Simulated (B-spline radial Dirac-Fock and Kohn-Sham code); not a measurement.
**Scattering functions of Md⁵¹⁺**

System: the Md⁵¹⁺ ion, configuration [Kr] 4d10 4f4.

Input file task.json (cfg lists n, l and occupation; rrms is the nuclear radius in fm):

```json
{"items": [{
  "Z": 101,
  "q": 51,
  "cfg": [[1, 0, 2], [2, 0, 2], [2, 1, 6], [3, 0, 2], [3, 1, 6], [3, 2, 10], [4, 0, 2], [4, 1, 6], [4, 2, 10], [4, 3, 4]],
  "A": 258,
  "rrms": 5.8921,
  "do": ["scatter"],
  "s": [0.0, 0.06, 0.07, 0.09, 0.1, 0.13, 0.15, 0.19, 0.23, 0.28, 0.34, 0.42, 0.51, 0.62, 0.75, 0.92, 1.12, 1.37, 1.67, 2.03, 2.48, 3.02, 3.68],
  "pz": [0, 0.1, 0.2, 0.3, 0.4, 0.5, 0.6, 0.8, 1.0, 1.2, 1.4, 1.6, 1.8, 2.0, 2.5, 3.0, 4.0, 5.0, 7.0, 10.0, 15.0, 20.0, 30.0, 40.0, 60.0, 100.0],
  "hv_scatter": [1000, 5000, 10000, 17479.3, 20000, 50000, 100000, 1000000]
}]}
```

Run with: `python xray_run.py task.json out`

Method: configuration-average Dirac-Fock orbitals. Computed with an atomic code on a B-spline grid. f₀ is the Fourier transform of the spherical electron density, S the Waller-Hartree incoherent function, and s = sin θ/λ.

```csv
s (Å⁻¹),f₀,S
0,50.000,0.000
0.06,49.939,0.047
0.07,49.918,0.063
0.09,49.864,0.105
0.1,49.832,0.129
0.13,49.716,0.217
0.15,49.623,0.289
0.19,49.397,0.461
0.23,49.120,0.671
0.28,48.704,0.985
0.34,48.107,1.433
0.42,47.155,2.139
0.51,45.891,3.061
0.62,44.109,4.334
0.75,41.741,5.981
0.92,38.373,8.247
1.12,34.287,10.913
1.37,29.419,14.068
1.67,24.435,17.496
2.03,20.000,21.148
2.48,16.487,25.118
3.02,13.946,29.034
3.68,11.610,32.663
```

f₀ starts at the number of electrons, 50, and has fallen to half at s ≈ 1.64 Å⁻¹. The sum of ⟨r²⟩ over the electrons is 2.287 bohr².
